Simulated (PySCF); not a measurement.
Match the calculated data to a structure.

All candidates are C5H4FN.

| technique | computed result |
| --- | --- |
| Dipole | 2.04 D [B97-2/pcSseg-2] |
| 13C NMR | chemical shifts (computed TMS as zero) by class: 169.2 (1 C), 152.8 (1 C), 146.3 (1 C), 129.7 (1 C), 127.9 (1 C) ppm [GIAO B97-2/pcSseg-2] |
| 1H NMR | chemical shifts (computed TMS as zero) by class: 8.81 (1 H), 8.72 (1 H), 7.49 (1 H), 7.40 (1 H) ppm [GIAO B97-2/pcSseg-2] |
| Rotational structure | rotational constants A, B, C: 5.913, 2.662, 1.835 GHz [PBE0-D3(BJ)/def2-TZVP] |
| NMR, other nuclei | isotropic shieldings of nuclei other than C and H, by class: -102 (1 N), 307 (1 F) ppm [GIAO B97-2/pcSseg-2] |

The electronic properties come from PySCF, for the isolated species, density fitting. Levels stand in brackets. Geometry: PBE0-D3(BJ)/def2-TZVP; no solvent, vibrations or thermal averaging. NMR values are class means; diastereotopic atoms form classes of their own.

Question: Which candidate is it?
A. `Fc1ccncc1`
B. `Fc1ccccn1`
C. `Fc1cccnc1`

Answer: C. It is `Fc1cccnc1`. Numbering: `[F:1][c:2]1[cH:3][cH:4][cH:5][n:6][cH:7]1`. Its formula, C5H4FN, gives 4 degrees of unsaturation: 1 ring and 3 π bonds in the structure found (Kekulé form). 5 carbons fall into 5 classes; from least to most shielded: aromatic C–F carbon [C2] (169.2 ppm), aromatic CH next to a ring nitrogen [C5] (152.8 ppm), aromatic CH next to a ring nitrogen [C7] (146.3 ppm), aromatic CH carbon [C4] (129.7 ppm), aromatic CH carbon [C3] (127.9 ppm). Hydrogen classes from least to most shielded: 1 H on an aromatic CH next to a ring nitrogen, C7 (8.81 ppm), 1 H on an aromatic CH next to a ring nitrogen, C5 (8.72 ppm), 1 H on an aromatic CH carbon, C3 (7.49 ppm), 1 H on an aromatic CH carbon, C4 (7.40 ppm). The other shieldings belong to: -102 ppm, pyridine-type nitrogen [N6]; 307 ppm, aryl fluorine [F1]. The optimised geometry has point group Cs and is an asymmetric top.

The others, at the same levels:
- `Fc1ccccn1` fails: its computed 13C shifts are 174.1 (1 C), 156.8 (1 C), 147.1 (1 C), 125.7 (1 C), 114.6 (1 C) ppm, 1H shifts are 8.54 (1 H), 7.93 (1 H), 7.24 (1 H), 6.99 (1 H) ppm and dipole moment is 3.29 D (against 2.04 D).
- `Fc1ccncc1` fails: it has 3 carbon classes against 5; its computed 13C shifts are 179.0 (1 C), 160.6 (2 C), 116.3 (2 C) ppm, 1H shifts are 8.89 (2 H), 7.11 (2 H) ppm and dipole moment is 0.79 D (against 2.04 D).

Wall times with 11 atoms in the input: B97-2/pcSseg-2 NMR shielding (3 runs), 26 to 96 s each on 1 to 2 threads; PBE0-D3(BJ)/def2-TZVP geometry optimisation, 2.7 min on one thread. They ran on various Arm Neoverse and Intel Xeon processors. The times give a sense of scale, and aren't a controlled comparison. The hosts were shared, so the times are rough.
